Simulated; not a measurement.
Ideal-gas functions of CH5NSSi, SMILES `N[SiH]1CS1` at 400 K and 1 bar, from a frequency run at PBE0-D4/def2-TZVP.

Molar mass 91.21 g/mol, point group C1 (symmetry number 1), electronic degeneracy 1, moments of inertia 52.181, 158.038, 177.523 u Å². Harmonic wavenumbers (cm⁻¹, unscaled): 128, 231, 276, 378, 508, 565, 626, 719, 756, 802, 899, 943, 963, 1025, 1422, 1576, 2269, 3118, 3198, 3611, 3709.

Use S(trans) = R[1.5 ln M + 2.5 ln T − 1.1517]; rotational temperatures θ = 24.2544 K / I; S(rot) = R[ln(√π/σ · √(T³/θAθBθC)) + 1.5]; for each mode x = 1.438777 ν̃/T, S = R[x/(eˣ − 1) − ln(1 − e⁻ˣ)] and H = RT x/(eˣ − 1); 1 cm⁻¹ = 0.0119627 kJ/mol; R = 8.31446 J/(mol·K).

Problem. By hand: the entropy, in J/(mol·K).

Solution. Translation 171.3. Rotation: θ = 0.4648, 0.1535, 0.1366 K, giving 111.2. Vibration, mode by mode: 14.84, 10.09, 8.71, 6.37, 4.37, 3.72, 3.13, 2.40, 2.16, 1.90, 1.44, 1.27, 1.20, 1.00, 0.31, 0.19, 0.02, 0.00, 0.00, 0.00, 0.00, in all 63.1. Electronic 0.0. Sum 345.6 J/(mol·K).

Problem. By hand: H − E and G − E in kJ/mol, counted from the electronic energy.

Solution. Zero-point energy ½ × 27722 × 0.0119627 = 165.8; thermal vibration 14.9; translation, rotation and pV give 4 RT = 13.3. H − E = 194.0 kJ/mol, and G − E = 194.0 − 400 × 345.6/1000 = 55.8 kJ/mol.

Vibration gives 18 % of the entropy, 14.8 J/(mol·K) of it from the mode under 150 cm⁻¹: soft modes count most, and the harmonic formula is weakest for them. The sum counts one conformer and one mirror image; others add a mixing term.

Wall-clock times of runs on this molecule (9 atoms): PBE0-D4/def2-TZVP relaxation, 53 s; PBE0-D4/def2-TZVP vibrational analysis, 2.7 min. They ran on 2 threads of Arm Neoverse V1. The hosts were shared, and the program was a development build.
